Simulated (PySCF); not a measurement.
The group X on SiH2Cl-X is varied. Gas-phase values, no solvent. One relaxed conformer stands for each flexible species; it need not be the lowest. Strings in code marks are SMILES.

These are PySCF with B3LYP-D3(BJ)/def2-TZVP // PBE0-D4/def2-TZVP values and carry that method's errors. All candidates: neutral, multiplicity 1. B3LYP has the VWN-RPA correlation part, as in Gaussian. Delta-SCF ions had no search for a lower state. Excitations are Tamm–Dancoff values on a coarser integration grid. The basis has no diffuse functions, so Rydberg states are missing or too high.

```json
{
 "HOMO–LUMO gap": "8.37 eV",
 "vertical ionisation energy (Delta-SCF)": "10.24 eV",
 "S1 excitation (TDA)": "7.32 eV"
}
```

Q: Which member has these values?
A. `Cl[SiH2]C1CC1` (Cl–Si–C–C torsion 83°)
B. `CS[SiH2]Cl` (C–S–Si–Cl torsion 64°)
C. `N#CC[SiH2]Cl`
D. `CC(=O)[SiH2]Cl` (O–C–Si–Cl torsion 180°)

A: A, `Cl[SiH2]C1CC1` (Cl–Si–C–C torsion 83°). The others give `N#CC[SiH2]Cl`: 8.27 eV, 10.97 eV, 7.26 eV; `CS[SiH2]Cl` (C–S–Si–Cl torsion 64°): 6.78 eV, 9.43 eV, 5.57 eV; `CC(=O)[SiH2]Cl` (O–C–Si–Cl torsion 180°): 5.24 eV, 9.29 eV, 3.59 eV
